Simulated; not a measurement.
The numbers below are computed, except where a source is named.
Problem. All-electron atom: Hs6+ in [Rn] 5f14 6d2. Level of theory: scalar-relativistic Kohn-Sham, SCAN, spin-polarised, spherical densities, finite nucleus; open shells are filled with parallel spins first (spin-orbit coupling, left out, can overturn this in heavy ions); meta-GGA in the generalised Kohn-Sham scheme; Fermi nuclear charge, rms radius 5.97 fm (estimated from 0.836 A^(1/3) + 0.57 fm) (a radial shooting solver on a logarithmic mesh with Libxc functionals). Some entries of the table are withheld. Estimate them.

orbital,occ.,eigenvalue (eV),<r^2> (bohr^2),<r> (bohr)
1s up,1,-174367.8,0.0001598,0.01051
1s down,1,-174367.8,0.0001598,0.01051
2s up,1,-34969.32,0.002332,0.04406
2s down,1,-34969.27,0.002332,0.04406
2p up,3,-26954.63,0.002340,0.04358
2p down,3,-26954.57,0.002340,0.04358
3s up,1,-9342.900,0.01509,0.1146
3s down,1,-9342.879,0.01509,0.1146
3p up,3,-7186.932,0.01763,0.1231
3p down,3,-7186.904,0.01763,0.1231
3d up,5,-5769.627,0.01499,0.1133
3d down,5,-5769.574,0.01499,0.1133
4s up,1,-2669.883,0.06766,0.2448
4s down,1,-2669.794,0.06766,0.2448
4p up,3,-1969.901,0.08378,0.2717
4p down,3,-1969.836,0.08378,0.2716
4d up,5,-1427.528,0.09049,0.2807
4d down,5,-1427.448,0.09048,0.2807
4f up,7,-909.8353,0.08294,0.2680
4f down,7,-909.7505,0.08293,0.2680
5s up,1,-717.3455,0.2664,0.4883
5s down,1,-717.0785,0.2665,0.4884
5p up,3,-488.2679,0.3509,0.5594
5p down,3,-488.0967,0.3510,0.5596
5d up,5,-294.0955,0.4568,0.6350
5d down,5,-293.9697,0.4565,0.6349
6s up,1,-176.3393,1.167,1.024
6s down,1,-175.5215,1.159,1.021
6p up,3,(1),1.770,1.261
6p down,3,(2),1.750,1.254
5f up,7,-116.0419,0.7380,0.7942
5f down,7,-115.6917,0.7310,0.7910
6d up,2,-70.9556,2.991,1.636

Solution. 
(1) 6p up eigenvalue (eV): -118.4024
(2) 6p down eigenvalue (eV): -116.9804

Timing: the calculation behind this took 0.37 s of wall time on one thread (processor not recorded).
